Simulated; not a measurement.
Reactions of C$_{2}$H$_{8}$FNSi (`FCNC[SiH3]`).

Calculated with an electronic-structure code (gas phase, PBE0-D4/def2-TZVP geometries, no zero-point term in ΔE). CCSD(T)/CBS is the MP2 limit (def2-TZVPP, def2-QZVPP) plus CCSD(T) − MP2 in def2-TZVPP, frozen cores. This one scheme is used for every species, atoms too. DFT in def2-TZVPP. B3LYP here is the variant with VWN-RPA as its local correlation; programs differ in this. Open shells (•) are unrestricted, without spin–orbit coupling. Spin–orbit coupling would lower the free atoms: a little for C, F, Si. Bonds to Se are less sure, by a few kJ/mol each and by 10 to 20 or more in all where they break to atoms, as the def2 sets lack core-valence functions. Scalar relativity is left out up to krypton. One conformer a species, not always the lowest.

```csv
reaction,ωB97M-V (kcal/mol),CCSD/CBS(def2) (kcal/mol),B3LYP-D4 (kcal/mol),CCSD(T)/CBS(def2) (kcal/mol)
`FCNC[SiH3]` → 2 C• + F• + 8 H• + N• + Si•,1098.1,1079.6,1096.4,1093.9
`FCNC[SiH3]` + `BO` → `BOC[SiH3]` + `NCF`,5.6,5.8,4.5,5.9
`FCNC[SiH3]` + H₂ → `CNCF` + SiH₄,-8.4,-9.3,-9.0,-8.2
`FCNC[SiH3]` → `C[SiH](F)CN`,-61.1,-63.1,-59.5,-62.6
`FCNC[SiH3]` + `O[SiH2][SeH]` → `O[SiH2][Se][SiH3]` + `CNCF`,-18.7,-19.5,-18.9,-19.6
`FCNC[SiH3]` + H–F → `FCNCF` + SiH₄,8.1,10.7,7.1,11.2
`FCNC[SiH3]` + `FB1CS1` → `FB1SC1[SiH3]` + `CNCF`,-4.6,-5.1,-5.0,-5.3
`FCNC[SiH3]` + `O[SiH2][SiH3]` → `FCO[SiH2][SiH3]` + `NC[SiH3]`,6.9,7.3,6.7,7.5
`FCNC[SiH3]` + `OC[SiH2]Cl` → `OC([SiH3])[SiH2]Cl` + `CNCF`,-1.7,-1.5,-1.9,-1.8
`FCNC[SiH3]` → `CN([SiH3])CF`,-12.7,-13.1,-13.2,-13.1
```

Largest T1 diagnostic: 0.014, for `FB1CS1`.

Wall-clock times of runs on species here (2 to 13 atoms): PBE0-D4/def2-TZVPP single point (20 runs), 0.05 to 4.6 s each; B97M-V/def2-TZVPP single point (14 runs), 0.15 to 17 s each; MP2/def2-QZVPP single point (16 runs), 6 to 44 s each; PBE0-D4/def2-TZVP vibrational analysis (14 runs), 0.15 s to 6.8 min each. They ran on 2 to 4 threads of various AMD EPYC, Arm Neoverse and Intel Xeon processors (where recorded). Some hosts were shared, and the program was a development build.
